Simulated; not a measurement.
Reaction (cleavage of the Si–Sn bond): `O[SiH2][SnH2][OH]` + `C=C[SiH](O)O` → `C=C[SiH](O)O[SiH2]O` + `[OH][SnH3]`

Gas-phase electronic energies from the program, PBE0-D4/def2-TZVP geometries. CBS: MP2 limit from def2 TZ/QZ plus the TZ coupled-cluster correction, frozen cores. DFT in def2-TZVPP. Elements past krypton have def2 core potentials. For Sn outer-core shells are correlated without core-valence functions, which leaves a few kJ/mol of doubt a bond. Each species was taken in one conformer, which may not be the lowest.

```tsv
level	ΔE (kcal/mol)
PBE-D4	-22.0
ωB97X-V	-28.0
PBE	-21.0
PBE0	-23.6
MP2/def2-TZVPP	-28.9
CCSD/def2-TZVPP	-29.2
SCS-MP2/def2-QZVPP	-29.1
CCSD/CBS(def2)	-27.8
```

What does CCSD(T)/CBS give? (Estimate.)

The calculation gave: -27.2 kcal/mol. The listed levels differ from it by 5.2, -0.8, 6.2, 3.6, -1.7, -2.0, -1.9, -0.6 kcal/mol.

Largest T1 diagnostic among the species: 0.014.

From PBE to PBE0 (25 % exact exchange), in def2-TZVPP and without D4, ΔE moves by −2.6 kcal/mol. The D4 term adds −1.6 kcal/mol with B3LYP and −1.0 kcal/mol with PBE0; it sums over pairs of atoms, weighted by their polarisabilities, and B3LYP, whose exchange is more repulsive, gets the larger term. In def2-TZVPP, CCSD(T) changes the Hartree–Fock value by +4.3 kcal/mol (the triples alone add +0.5 kcal/mol) and MP2 changes it by +4.1 kcal/mol.

B3LYP here is the variant with VWN-RPA as its local correlation; programs differ in this.

CCSD(T)/CBS has its own doubt, a few kJ/mol and more with outer-core shells, so smaller differences from it don't rank the levels.

Wall-clock times of runs on species here (6 to 15 atoms): PBE-D4/def2-TZVPP single point (4 runs), 0.8 to 3.9 s each on 2 to 4 threads, plus one NVIDIA H100 GPU for one of the runs; CCSD(T)/def2-QZVPP single point, 1.9 min on 4 threads. They ran on various AMD EPYC and Arm Neoverse processors. The hosts and some GPUs were shared, so the times are rough. The program was a development build.
